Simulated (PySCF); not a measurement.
# A survey of ¹⁷O NMR shifts

[PySCF 2.14.0 with density-fitted response routines: shielding tensors at PBE0/pcSseg-1 (GIAO); GFN2-xTB structure; one computed conformer; gas phase; relativity neglected; one averaged value for each set of equivalent atoms]

Shieldings were converted by a linear fit to measured shifts: ¹⁷O (scatter 10.7 ppm rms, 12.2 ppm with the 3 outliers that the fit left out vs liquid water, solution or neat liquid). A few per cent of atoms miss by over 2 rms, more outside the fitted compound classes.

**Question.** Give the ¹⁷O shifts of `O=C1CO[C@H](CCl)C1`, `C[Si](C)(C)C[P@](C)(=O)O`, `C[C@@]1(C(=O)F)CC[C@@H]([SiH3])C1`, `C/C(=C(\[SiH3])C(=O)F)C(C)C`, `C#C[C@H](CF)c1ncno1`.

**Answer.** 
| compound | environment | δ (ppm) |
| --- | --- | --- |
| [O:1]=[C:2]1[CH2:3][O:4][C@H:5]([CH2:6][Cl:7])[CH2:8]1 | O1: ketone oxygen | 544.4 |
| [O:1]=[C:2]1[CH2:3][O:4][C@H:5]([CH2:6][Cl:7])[CH2:8]1 | O4: ether oxygen | 13.1 |
| [CH3:1][Si:2]([CH3:3])([CH3:4])[CH2:5][P@:6]([CH3:7])(=[O:8])[OH:9] | O8: P=O oxygen | 109.1 |
| [CH3:1][Si:2]([CH3:3])([CH3:4])[CH2:5][P@:6]([CH3:7])(=[O:8])[OH:9] | O9: oxygen bonded to P, H | 73.0 |
| C[C@@]1(C(=O)F)CC[C@@H]([SiH3])C1 | carbonyl oxygen | 359.9 |
| C/C(=C(\[SiH3])C(=O)F)C(C)C | carbonyl oxygen | 366.7 |
| C#C[C@H](CF)c1ncno1 | aromatic ring oxygen | 345.4 |

Timing: 5 timed runs behind this (PBE0/pcSseg-1 NMR shielding; inputs of 15 to 24 atoms) took 33 s to 3.5 min of wall time each (median 77 s), on one thread of Arm Neoverse V1 (where recorded). Some hosts were shared with other jobs.
